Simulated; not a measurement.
## Ligand exchange: Ge(CH3)3Cl + CHBrF2 → Ge(CH3)3F + CHBrClF

Gas-phase species: Ge(CH3)3Cl (chlorotrimethylgermane), singlet; CHBrF2 (bromodifluoromethane) `FC(F)Br`, singlet; Ge(CH3)3F (trimethylgermyl fluoride), singlet; CHBrClF (bromochlorofluoromethane) `FC(Cl)Br`, singlet. The partners trade Cl for F: Ge–Cl and C–F bonds give way to Ge–F and C–Cl.

Shapes, held fixed at every level: PBE0-D4/def2-TZVP. Programs: an electronic-structure code. The zero-point and thermal change to 298 K, harmonic and unscaled (PBE0-D4/def2-TZVP), is -2.9 kJ/mol.

| level | kind | ΔH(298 K) (kJ/mol) | less CCSD(T)/def2-TZVPP |
| --- | --- | --- | --- |
| HF/def2-TZVPP | Hartree–Fock | +42.5 | +12.6 |
| r2SCAN-D4/def2-TZVPP | meta-GGA | +32.4 | +2.5 |
| B3LYP-D4/def2-TZVPP | global hybrid | +30.0 | +0.1 |
| PBE0-D4/def2-TZVPP | global hybrid | +35.1 | +5.2 |
| r2SCAN0-D4/def2-TZVPP | global hybrid | +36.4 | +6.5 |
| MP2/def2-TZVPP | perturbation theory | +27.4 | -2.5 |
| CCSD(T)/def2-SVP | coupled cluster or CI | +37.0 | +7.1 |
| CCSD(T)/def2-TZVPP | coupled cluster or CI | +29.9 | 0.0 |

The highest level, CCSD(T)/def2-TZVPP, gives ΔH(298 K) = +29.9 kJ/mol; the levels span +27.4 to +42.5. The column of differences is taken from that level and isn't an error. No measured value is set beside it here. Relativity is left out for Br, Ge. Outer-core shells of Br, Ge are correlated, in sets that cover them unevenly.

Run times: 22 timed runs behind this (inputs of 5 to 14 atoms) took 2.4 s to 15 min of wall time each (median 5.1 s), on 2 to 4 threads of various AMD EPYC and Arm Neoverse processors (where recorded), plus one NVIDIA H100 GPU for 7 of the runs. Some hosts and some GPUs were shared, and the program was a development build.
